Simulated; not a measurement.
Cf XLII, configuration [Kr] 4d10 4f11.

All-electron calculation, scalar-relativistic Kohn-Sham, PBE, spin-polarised, spherical densities, finite nucleus; open shells are filled with parallel spins first (spin-orbit coupling, left out, can overturn this in heavy ions); Fermi nuclear charge, rms radius 5.84 fm (estimated from 0.836 A^(1/3) + 0.57 fm). Program: a radial shooting solver on a logarithmic mesh with Libxc functionals.

Energy parts (eV):
total: -870172.77
kinetic: 1056447.06
electron-nucleus: -2139941.64
Hartree: 226040.69
exchange-correlation: -12718.88

Orbitals (lengths in bohr, moments of r in powers of bohr; <r^-3> diverges for s and p1/2; r(max) is where P^2 peaks):
| orbital | occ. | eigenvalue (eV) | <r^-3> | <r^2> | r(max) | <r> |
|---|---|---|---|---|---|---|
| 1s down | 1 | -137052.0 | - | 0.0002179 | 0.007212 | 0.01240 |
| 1s up | 1 | -137052.0 | - | 0.0002179 | 0.007212 | 0.01240 |
| 2s up | 1 | -27515.95 | - | 0.003225 | 0.04369 | 0.05197 |
| 2s down | 1 | -27515.78 | - | 0.003225 | 0.04369 | 0.05197 |
| 2p up | 3 | -22617.01 | 62510 | 0.002988 | 0.03805 | 0.04933 |
| 2p down | 3 | -22616.84 | 62510 | 0.002988 | 0.03805 | 0.04933 |
| 3s up | 1 | -8204.167 | - | 0.02059 | 0.1241 | 0.1340 |
| 3s down | 1 | -8199.741 | - | 0.02057 | 0.1240 | 0.1340 |
| 3p up | 3 | -6860.900 | 15650 | 0.02261 | 0.1284 | 0.1396 |
| 3p down | 3 | -6856.081 | 15670 | 0.02260 | 0.1283 | 0.1395 |
| 3d up | 5 | -5811.354 | 1637 | 0.01890 | 0.1052 | 0.1273 |
| 3d down | 5 | -5807.596 | 1639 | 0.01887 | 0.1052 | 0.1272 |
| 4s up | 1 | -3199.941 | - | 0.09025 | 0.2726 | 0.2830 |
| 4s down | 1 | -3193.484 | - | 0.09034 | 0.2727 | 0.2832 |
| 4p up | 3 | -2748.112 | 4539 | 0.1051 | 0.2929 | 0.3046 |
| 4p down | 3 | -2742.202 | 4528 | 0.1052 | 0.2930 | 0.3048 |
| 4d up | 5 | -2341.184 | 450.4 | 0.1101 | 0.2929 | 0.3101 |
| 4d down | 5 | -2335.330 | 449.0 | 0.1103 | 0.2930 | 0.3104 |
| 4f up | 7 | -1939.757 | 107.7 | 0.09804 | 0.2467 | 0.2927 |
| 4f down | 4 | -1932.880 | 107.5 | 0.09836 | 0.2469 | 0.2931 |

The highest occupied level is 4f down at -1932.9 eV. The electron density at the nucleus is 1.147e+07 e/bohr^3 (large components only). Spin moment in Bohr magnetons: 3.

The calculation behind this needed 0.22 s on one thread (processor not recorded).
